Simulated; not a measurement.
Values are calculated unless marked as measured or tabulated.
Rf16+, 88 electrons, occupied as [Hg] 5f(5/2: 5, 7/2: 1) 6p(1/2: 2, 3/2: 0) (not the ground configuration). Level of theory: Dirac Kohn-Sham, relativistic LDA (MacDonald-Vosko exchange, VWN5 correlation), spin-unpolarised, spherical densities, finite nucleus; Fermi nuclear charge, rms radius 5.95 fm (estimated from 0.836 A^(1/3) + 0.57 fm) (a radial shooting solver on a logarithmic mesh with Libxc functionals).

Unscreened Slater integrals over Kohn-Sham orbitals (hartree). Large and small components are both included. Empty in this configuration: 6p3/2.

F0(5f7/2,5f7/2): 1.1577
F2(5f7/2,5f7/2): 0.60063
F4(5f7/2,5f7/2): 0.40500
F6(5f7/2,5f7/2): 0.30283
F0(5f7/2,5f5/2): 1.1663
F2(5f7/2,5f5/2): 0.60451
F4(5f7/2,5f5/2): 0.40748
G2(5f7/2,5f5/2): 0.60299
G4(5f7/2,5f5/2): 0.40662
G6(5f7/2,5f5/2): 0.30403
F0(5f7/2,6p1/2): 0.95383
G4(5f7/2,6p1/2): 0.20010
F0(5f7/2,6s1/2): 0.98473
G3(5f7/2,6s1/2): 0.25341
F0(5f7/2,6p3/2): 0.87778
F2(5f7/2,6p3/2): 0.37242
G2(5f7/2,6p3/2): 0.16096
G4(5f7/2,6p3/2): 0.13630
F0(5f5/2,5f5/2): 1.1751
F2(5f5/2,5f5/2): 0.60883
F4(5f5/2,5f5/2): 0.41038
F0(5f5/2,6p1/2): 0.95783
G2(5f5/2,6p1/2): 0.24450
F0(5f5/2,6s1/2): 0.98917
G3(5f5/2,6s1/2): 0.24586
F0(5f5/2,6p3/2): 0.88088
F2(5f5/2,6p3/2): 0.36900
G2(5f5/2,6p3/2): 0.15443
G4(5f5/2,6p3/2): 0.13177
F0(6p1/2,6p1/2): 0.85315
F0(6p1/2,6s1/2): 0.87219
G1(6p1/2,6s1/2): 0.60870
F0(6p1/2,6p3/2): 0.80206
G2(6p1/2,6p3/2): 0.39930
F0(6s1/2,6s1/2): 0.89318
F0(6s1/2,6p3/2): 0.81644
G1(6s1/2,6p3/2): 0.48078
F0(6p3/2,6p3/2): 0.76287
F2(6p3/2,6p3/2): 0.42015

Cost: the calculation behind this took 0.39 s of wall time on one thread (processor not recorded).
